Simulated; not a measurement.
Reactions of C$_{2}$H$_{6}$AlFO (`[CH3][Al]([F])[CH2]O`).

Gas-phase electronic energies from the program, PBE0-D4/def2-TZVP geometries. CBS: MP2 limit from def2 TZ/QZ plus the TZ coupled-cluster correction, frozen cores. This one scheme is used for every species, atoms too. DFT in def2-TZVPP. No spin–orbit coupling; open shells (•) take unrestricted orbitals. Spin–orbit coupling would lower the free atoms: a little for Al, C, F, O. For Ge outer-core shells are correlated without core-valence functions, so the limit isn't a true one: a few kJ/mol of doubt a bond, and 10 to 20 or more in all where bonds break to atoms. Scalar relativity is left out up to krypton. Each species was taken in one conformer, which may not be the lowest.

```json
{"reaction": "`[CH3][Al]([F])[CH2]O` + CH₄ → `[CH3][Al]([CH3])[CH2]O` + H–F", "ωB97X-V (kcal/mol)": "48.7", "PBE0-D4 (kcal/mol)": "46.4"}
{"reaction": "`[CH3][Al]([F])[CH2]O` → Al• + 2 C• + F• + 6 H• + O•", "ωB97X-V (kcal/mol)": "985.7", "PBE0-D4 (kcal/mol)": "981.5"}
{"reaction": "`[CH3][Al]([F])[CH2]O` → `[CH2]` (triplet) + `[CH3][Al]([OH])[F]`", "ωB97X-V (kcal/mol)": "54.4", "PBE0-D4 (kcal/mol)": "52.0"}
{"reaction": "`[CH3][Al]([F])[CH2]O` + SiH₄ → `[CH3][Al]([SiH3])[CH2]O` + H–F", "ωB97X-V (kcal/mol)": "44.6", "PBE0-D4 (kcal/mol)": "40.0"}
{"reaction": "`[CH3][Al]([F])[CH2]O` + `[OH][GeH3]` → `[CH3][Al]([F])[O][GeH3]` + CH₃OH", "ωB97X-V (kcal/mol)": "-43.3", "PBE0-D4 (kcal/mol)": "-41.7"}
{"reaction": "`[CH3][Al]([F])[CH2]O` → `C[CH2][Al]([OH])[F]`", "ωB97X-V (kcal/mol)": "-47.9", "PBE0-D4 (kcal/mol)": "-47.3"}
{"reaction": "`[CH3][Al]([F])[CH2]O` + HCl → `O[CH2][Al]([F])[Cl]` + CH₄", "ωB97X-V (kcal/mol)": "-40.6", "PBE0-D4 (kcal/mol)": "-40.3"}
{"reaction": "`[CH3][Al]([F])[CH2]O` + CH₃NH₂ → `C[NH][Al]([CH3])[F]` + CH₃OH", "ωB97X-V (kcal/mol)": "-27.7", "PBE0-D4 (kcal/mol)": "-27.0"}
{"reaction": "`[CH3][Al]([F])[CH2]O` + CH₄ → `C[CH2][Al]([CH3])[F]` + H₂O", "ωB97X-V (kcal/mol)": "-12.9", "PBE0-D4 (kcal/mol)": "-13.9"}
{"reaction": "`[CH3][Al]([F])[CH2]O` + `NC[O][GeH3]` → `[CH3][Al]([F])[GeH3]` + `NCOCO`", "ωB97X-V (kcal/mol)": "4.3", "PBE0-D4 (kcal/mol)": "1.9"}
```

(1) Give the CCSD(T)/CBS values in the same order. (Estimate.)

Largest T1 diagnostic: 0.018, for Al•.

## Answers

(1) Computed: 47.6, 987.8, 49.7, 43.5, -44.3, -50.0, -40.7, -28.7, -15.4, 4.5 kcal/mol.

Wall-clock times of runs on species here (2 to 14 atoms): PBE0-D4/def2-TZVPP single point (21 runs), 0.15 to 4.7 s each; wB97X-V/def2-TZVPP single point (21 runs), 0.4 to 13 s each; PBE0-D4/def2-TZVP relaxation (21 runs), 0.65 s to 2.4 min each; PBE0-D4/def2-TZVP vibrational analysis (16 runs), 0.8 s to 4.5 min each; CCSD(T)/def2-TZVPP single point (21 runs), 0.25 s to 13 min each. They ran on 2 to 4 threads of various AMD EPYC, Arm Neoverse and Intel Xeon processors (where recorded). Some hosts were shared, so the times are rough. The program was a development build.
